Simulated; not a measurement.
Coupled-cluster diagnostics for [closo-2-(OH)B5H4]2- (B5OH5²⁻).

Geometry of the singlet (PBE-D4/def2-SVPD):

Cartesian coordinates in Å:
```
B 0.6017 -0.1077 -0.5051
B -0.4788 1.0490 0.4161
B 0.8770 0.2843 1.1016
B -1.1020 -0.1639 -0.5792
B -0.4379 -0.7652 0.8518
O 1.5354 -0.3578 -1.6340
H 0.9497 -0.5505 -2.3815
H -0.9274 2.1784 0.6676
H 1.7906 0.4966 1.8995
H -1.9676 -0.3878 -1.4297
H -0.8405 -1.6753 1.5931
```

Correlated methods freeze 6 core orbitals. A multiply charged anion in the gas phase is held together partly by the finite basis.

Problem. Estimate the CCSD(T) correlation energy, the shares of MP2 and (T), T1 and the reference's ⟨S²⟩ for: charge -2, singlet, own geometry in def2-TZVPD; and the rough time on 4 threads of Intel Xeon on a shared host.

Solution. 
| state | basis | correlation (eV) | MP2 share (%) | (T) share (%) | T1 | ⟨S²⟩ (pure) | wall time | remarks |
| --- | --- | --- | --- | --- | --- | --- | --- | --- |
| charge -2, singlet, own geometry | def2-TZVPD | -24.714 | 92.5 | 5.3 | 0.015 | 0.00 (0.00) | 9 min | HOMO above zero |
Customary marks for T1 are 0.02 (closed shells), 0.045 (open shells) and about 0.05 (3d metals). T1 stays under 0.02 throughout.
